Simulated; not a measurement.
The numbers below are computed, except where a source is named.
All-electron atom: Ra III in [Xe] 4f14 5d9 6s2 6p6 7s1 (not the ground configuration).

Level of theory: Dirac Kohn-Sham, LDA (Slater exchange, Perdew-Wang correlation), spin-unpolarised, spherical densities, finite nucleus; open shells fill j = l - 1/2 first; Fermi nuclear charge, rms radius 5.7211 fm (a radial shooting solver on a logarithmic mesh with Libxc functionals).

Energy parts (eV):
total: -680902.84
kinetic: 814506.66
electron-nucleus: -1738864.59
Hartree: 255090.78
exchange-correlation: -11635.69

Orbitals (lengths in bohr, moments of r in powers of bohr; <r^-3> diverges for s and p1/2):
orbital  occ.  eigenvalue (eV)      <r>  <r^-3>
1s1/2       2        -103847.1  0.01458       -
2s1/2       2        -19089.28  0.06050       -
2p1/2       2        -18400.67  0.04923       -
2p3/2       4        -15328.95  0.05891   30060
3s1/2       2        -4752.702   0.1573       -
3p1/2       2        -4436.066   0.1481       -
3p3/2       4        -3736.970   0.1656    7311
3d3/2       4        -3219.901   0.1432    1295
3d5/2       6        -3074.775   0.1484    1022
4s1/2       2        -1183.308   0.3440       -
4p1/2       2        -1042.084   0.3430       -
4p3/2       4        -863.7986   0.3788    1878
4d3/2       4        -634.4681   0.3779   308.6
4d5/2       6        -601.3274   0.3890   237.2
4f5/2       6        -300.7735   0.3848   56.39
4f7/2       8        -292.5266   0.3904   53.06
5s1/2       2        -264.8220   0.7302       -
5p1/2       2        -211.8668   0.7645       -
5p3/2       4        -172.0501   0.8447   417.7
5d3/2       4         -94.4915   0.9663   54.60
5d5/2       5         -88.7280   0.9959   41.42
6s1/2       2         -53.3482    1.623       -
6p1/2       2         -38.4164    1.819       -
6p3/2       4         -31.7927    2.036   67.96
7s1/2       1         -14.7559    3.723       -

The highest occupied level is 7s1/2 at -14.756 eV. Summed over all electrons, <r^2> = 68.77 bohr^2, which gives a Langevin (diamagnetic) susceptibility term of -54.5 x 10^-6 cm^3/mol. The electron density at the nucleus is 4.416e+06 e/bohr^3.

Time and hardware: the calculation behind this took 0.25 s on one thread (processor not recorded).
